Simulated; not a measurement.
Sm11+, 51 electrons, occupied as [Kr] 4d(3/2: 4, 5/2: 5) 4f(5/2: 2, 7/2: 0) 5s2 5p(1/2: 2, 3/2: 0) (not the ground configuration). All-electron calculation, Dirac Kohn-Sham, PBE, spin-unpolarised, spherical densities, finite nucleus; Fermi nuclear charge, rms radius 5.0819 fm. Program: a radial shooting solver on a logarithmic mesh with Libxc functionals.

Spin-orbit splittings of the eigenvalues, e(l+1/2) - e(l-1/2), with zeta = 2 splitting/(2l+1) and mean radii in bohr:

| shell | occ. | splitting (eV) | zeta (eV) | <r> j=l-1/2 | <r> j=l+1/2 |
|---|---|---|---|---|---|
| 2p | 6 | 602.7 | 401.8 | 0.08074 | 0.08736 |
| 3p | 6 | 122.2 | 81.46 | 0.2441 | 0.2567 |
| 3d | 10 | 26.53 | 10.61 | 0.2284 | 0.2324 |
| 4p | 6 | 28.28 | 18.85 | 0.5804 | 0.6064 |
| 4d | 9 | 5.308 | 2.123 | 0.6332 | 0.6415 |
| 4f | 2 | 0.8955 | 0.2559 | 0.7008 | 0.7047 |
| 5p | 2 | 6.940 | 4.627 | 1.248 | 1.292 |

Cost: the calculation behind this took 0.19 s (wall time) on one thread (processor not recorded).
